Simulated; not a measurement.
Question: Neutral neptunium: order these configurations by energy. Calculated with a radial shooting solver on a logarithmic mesh with Libxc functionals: non-relativistic Kohn-Sham, PBE, spin-polarised, spherical densities, point nucleus. Open shells are filled with parallel spins first. [Rn] 5f4 6d1 7s1 7p1; [Rn] 5f4 6d1 7s2; [Rn] 5f4 6d2 7s1; [Rn] 5f4 7s2 7p1; [Rn] 5f5 6d1 7p1; [Rn] 5f5 6d1 7s1; [Rn] 5f5 6d2; [Rn] 5f5 7s1 7p1; [Rn] 5f5 7s2; [Rn] 5f6 6d1; [Rn] 5f6 7s1.

Answer: From the lowest, in eV above it: [Rn] 5f6 7s1 0.000; [Rn] 5f6 6d1 1.382; [Rn] 5f5 6d1 7s1 3.067; [Rn] 5f5 7s2 3.096; [Rn] 5f5 6d2 3.979; [Rn] 5f5 7s1 7p1 4.414; [Rn] 5f5 6d1 7p1 4.798; [Rn] 5f4 6d2 7s1 8.763; [Rn] 5f4 6d1 7s2 9.748; [Rn] 5f4 6d1 7s1 7p1 11.072; [Rn] 5f4 7s2 7p1 12.891.

Timing: 11 timed runs behind this took 0.29 to 3.8 s of wall time each (median 0.33 s), on one thread (processor not recorded).
